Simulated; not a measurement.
All-electron atom: Gd4+ in [Xe] 4f6.

All-electron calculation, Dirac Kohn-Sham, revPBE, spin-unpolarised, spherical densities, point nucleus; open shells fill j = l - 1/2 first. Program: a radial shooting solver on a logarithmic mesh with Libxc functionals.

Energy parts (hartree):
total: -11277.4939
kinetic: 12300.6631
electron-nucleus: -27605.8570
Hartree: 4276.3434
exchange-correlation: -248.6434

Orbitals (lengths in bohr, moments of r in powers of bohr; <r^-3> diverges for s and p1/2):
| orbital | occ. | eigenvalue (hartree) | <r^-3> | small-component weight |
|---|---|---|---|---|
| 1s1/2 | 2 | -1841.102 | - | 5.69e-02 |
| 2s1/2 | 2 | -305.2527 | - | 1.26e-02 |
| 2p1/2 | 2 | -289.8883 | - | 1.26e-02 |
| 2p3/2 | 4 | -264.3190 | 9902 | 1.17e-02 |
| 3s1/2 | 2 | -69.02090 | - | 3.98e-03 |
| 3p1/2 | 2 | -62.37253 | - | 3.92e-03 |
| 3p3/2 | 4 | -57.12770 | 2099 | 3.66e-03 |
| 3d3/2 | 4 | -45.66647 | 352.5 | 3.54e-03 |
| 3d5/2 | 6 | -44.52424 | 313.4 | 3.46e-03 |
| 4s1/2 | 2 | -15.26159 | - | 1.27e-03 |
| 4p1/2 | 2 | -12.67145 | - | 1.19e-03 |
| 4p3/2 | 4 | -11.49870 | 470.6 | 1.10e-03 |
| 4d3/2 | 4 | -7.23217 | 67.43 | 9.40e-04 |
| 4d5/2 | 6 | -7.01899 | 59.16 | 9.16e-04 |
| 5s1/2 | 2 | -3.34114 | - | 2.91e-04 |
| 5p1/2 | 2 | -2.59190 | - | 2.41e-04 |
| 5p3/2 | 4 | -2.40950 | 72.93 | 2.20e-04 |
| 4f5/2 | 6 | -1.97411 | 8.916 | 5.74e-04 |
| 4f7/2 | 0 | -1.94395 | 8.624 | 5.65e-04 |
| 5d3/2 | 0 | -1.38076 | 6.803 | 1.31e-04 |
| 5d5/2 | 0 | -1.35953 | 5.967 | 1.28e-04 |
| 6s1/2 | 0 | -1.17435 | - | 7.35e-05 |
| 6p1/2 | 0 | -0.96771 | - | 6.13e-05 |
| 6p3/2 | 0 | -0.92880 | 15.93 | 5.83e-05 |

The highest occupied level is 4f5/2 at -53.718 eV. The density falls to 0.001 e/bohr^3 at r = 3.10 bohr.

Timing: the run behind this took 0.16 s on one thread (processor not recorded).
